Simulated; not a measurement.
`[CH3][GeH]([SH])[Cl]` → `CCl` + `[SH][GeH]` at 298.15 K and 1 bar (germylene formation by 1,1-elimination).

Gas-phase electronic energies from the program, PBE0-D4/def2-TZVP geometries. CBS: MP2 limit from def2 TZ/QZ plus the TZ coupled-cluster correction, frozen cores. This one scheme is used for every species. For Ge outer-core shells are correlated without core-valence functions, which leaves a few kJ/mol of doubt a bond. Scalar relativity is left out up to krypton. Each species was taken in one conformer, which may not be the lowest.

```tsv
species	CCSD(T)/CBS energy (Eh)	H − E (kJ/mol)	S (J/(mol·K))
`[CH3][GeH]([SH])[Cl]`	-2974.80654	167.7	358.5
`CCl`	-499.63220	109.7	234.1
`[SH][GeH]`	-2475.08182	53.3	270.6
```

H − E and S are ideal-gas, rigid-rotor, harmonic terms from PBE0-D4/def2-TZVP, for one conformer and one mirror image of each species. 1 Eh = 2625.50 kJ/mol, R = 8.31446 J/(mol·K).

Task: By hand: ΔE, ΔH, ΔS and ΔG.

Result: ΔE = (-499.63220) + (-2475.08182) − (-2974.80654) = 0.09252 Eh = 242.9 kJ/mol. Δ(H − E) = 109.7 + 53.3 − 167.7 = -4.7, so ΔH = 238.2 kJ/mol. ΔS = 234.1 + 270.6 − 358.5 = 146.2 J/(mol·K). ΔG = 238.2 − 298.15 × (146.2)/1000 = 194.6 kJ/mol.

Task: By hand: the equilibrium constant, and the temperature at which ΔG would vanish if ΔH and ΔS stayed fixed.

Result: log₁₀ K = −ΔG/(RT ln 10) = -34.1. ΔG = 0 at ΔH/ΔS = 1629 K.

The number of gas molecules changes by +1, which sets the sign of ΔS. A doubt of 5 kJ/mol in ΔE shifts log₁₀ K by 0.9 here. Other conformers and mirror images would add mixing entropy, several J/(mol·K) or more a flexible species. These are equilibria of isolated gas molecules and say nothing of rates. Largest T1 diagnostic: 0.015 (customary marks: 0.02 for closed shells, 0.045 for open ones).

Wall times of runs on species here (4 to 9 atoms): PBE0-D4/def2-TZVP relaxation (3 runs), 6.5 to 9 s each on 2 threads, plus one NVIDIA H100 GPU for one of the runs; PBE0-D4/def2-TZVP vibrational analysis (3 runs), 16 to 33 s each on 2 threads, plus one NVIDIA H100 GPU for one of the runs. The processor was AMD EPYC 7R13 (where recorded). Some hosts and some GPUs were shared with other jobs. The program was a development build.
